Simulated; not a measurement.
Reactions of C₂H₅NOSe (`N=COC[SeH]`).

Computed with an electronic-structure code on PBE0-D4/def2-TZVP structures; ΔE is electronic, products minus reactants. CCSD(T)/CBS is the MP2 limit (def2-TZVPP, def2-QZVPP) plus CCSD(T) − MP2 in def2-TZVPP, frozen cores. This one scheme is used for every species. Functionals use def2-TZVPP. B3LYP here is the variant with VWN-RPA as its local correlation; programs differ in this. For Ga, Ge, Se outer-core shells are correlated without core-valence functions, which leaves a few kJ/mol of doubt a bond. Scalar relativity is left out up to krypton. Each species was taken in one conformer, which may not be the lowest. Close contacts that the SMILES don't draw, and that count in the energies: Se···Al 2.74 Å in `[OH][Al]([F])[CH2][SeH]`.

```tsv
reaction	B3LYP-D4 (kJ/mol)	r2SCAN-D4 (kJ/mol)	B2PLYP (kJ/mol)	CCSD(T)/CBS(def2) (kJ/mol)
`N=COC[SeH]` + H–F → `N=COCF` + H₂Se	15	12	16	28
`N=COC[SeH]` + `O[SiH2]F` → `F[SiH2]OC[SeH]` + `N=CO`	-17	-15	-11	-11
`N=COC[SeH]` + `C=N` → `C=NC=N` + `OC[SeH]`	-8	-7	-7	-7
`N=COC[SeH]` + `[CH3][Al]([OH])[F]` → `[OH][Al]([F])[CH2][SeH]` + `COC=N`	-16	-22	-16	-20
`N=COC[SeH]` + `C#CO` → `OC#C[SeH]` + `COC=N`	-26	-27	-27	-20
`N=COC[SeH]` + `[Cl][GeH]([Cl])[Cl]` → `[Cl][Ge]([Cl])([Cl])[SeH]` + `COC=N`	-126	-125	-122	-121
`N=COC[SeH]` + `CC=S` → `CC(=S)[SeH]` + `COC=N`	-54	-60	-52	-49
`N=COC[SeH]` + H₂ → `C[SeH]` + `N=CO`	-117	-117	-123	-119
`N=COC[SeH]` + `[NH2][GaH2]` → `[NH2][GaH][SeH]` + `COC=N`	-169	-172	-171	-172
`N=COC[SeH]` + `CC[SeH]` → `CC[Se]C=N` + `OC[SeH]`	-3	-5	-1	-4
```

Largest T1 diagnostic: 0.016, for `CC=S`.

Wall-clock times of runs on species here (2 to 12 atoms): PBE0-D4/def2-TZVPP single point (25 runs), 0.05 to 7 s each; r2SCAN-D4/def2-TZVPP single point (25 runs), 0.2 to 8 s each; CCSD(T)/def2-QZVPP single point (7 runs), 0.15 s to 9.2 min each; PBE0-D4/def2-TZVP vibrational analysis (22 runs), 0.15 s to 2.7 min each. They ran on 2 to 4 threads of various AMD EPYC, Arm Neoverse and Intel Xeon processors (where recorded). Some hosts were shared with other jobs. The program was a development build.
